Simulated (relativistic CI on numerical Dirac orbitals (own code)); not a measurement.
## Db82+: q coefficients and field-shift factors

Method of calculation: Dirac-Coulomb-Breit CI, separate exchange-only KLI orbitals for each configuration, derivatives by finite differences, unscaled Slater integrals, QED left out (own radial code, finite nucleus).

CI space (outside the closed core [Ne]): 3s2.3p6.3d5, 3s2.3p5.3d6, 3s2.3p4.3d7, 3s.3p6.3d6, 3p6.3d7, 3s.3p5.3d7, 3s2.3p6.3d4.4s, 3s2.3p6.3d3.4s2. Levels of other configurations are missing.

With x = (α/α₀)² − 1 an excitation energy changes as ω = ω₀ + qx; K = 2q/ω₀ is the relative enhancement. Terms are leading LS components, so labels can repeat. The field-shift factor is F = δν/δ⟨r²⟩ for the transition from the lowest level.

Lowest level 3s2.3p6.3d5 2D_5/2.

| Level | ω₀ (cm⁻¹) | q (cm⁻¹) | K | F (GHz/fm²) |
| --- | --- | --- | --- | --- |
| 3s2.3p6.3d5 6S_5/2 | 2809341 | 3.104e+06 | 2.21 | 504 |
| 3s2.3p6.3d5 2H_11/2 | 2928052 | 3.033e+06 | 2.07 | 506 |
| 3s2.3p6.3d5 4G_7/2 | 2935034 | 3.078e+06 | 2.1 | 505 |
| 3s2.3p6.3d5 4D_3/2 | 2976638 | 3.108e+06 | 2.09 | 506 |
| 3s2.3p6.3d5 2G_9/2 | 3022299 | 3.066e+06 | 2.03 | 508 |
| 3s2.3p6.3d5 2D_5/2 | 3086107 | 3.088e+06 | 2 | 509 |
| 3s2.3p6.3d5 2F_7/2 | 3135800 | 3.085e+06 | 1.97 | 509 |
| 3s2.3p6.3d5 2S_1/2 | 3173811 | 3.127e+06 | 1.97 | 510 |
| 3s2.3p6.3d5 2D_3/2 | 3406881 | 3.139e+06 | 1.84 | 525 |
| 3s2.3p6.3d5 6S_5/2 | 5734643 | 6.209e+06 | 2.17 | 1010 |
| 3s2.3p6.3d5 4G_11/2 | 5824201 | 6.145e+06 | 2.11 | 1010 |
| 3s2.3p6.3d5 4D_7/2 | 5843512 | 6.189e+06 | 2.12 | 1010 |
| 3s2.3p6.3d5 4G_9/2 | 5858207 | 6.164e+06 | 2.1 | 1010 |

At this charge energies of transitions that change n are usually good to better than 1 %, and those within a shell (Δn = 0) to a few per cent.
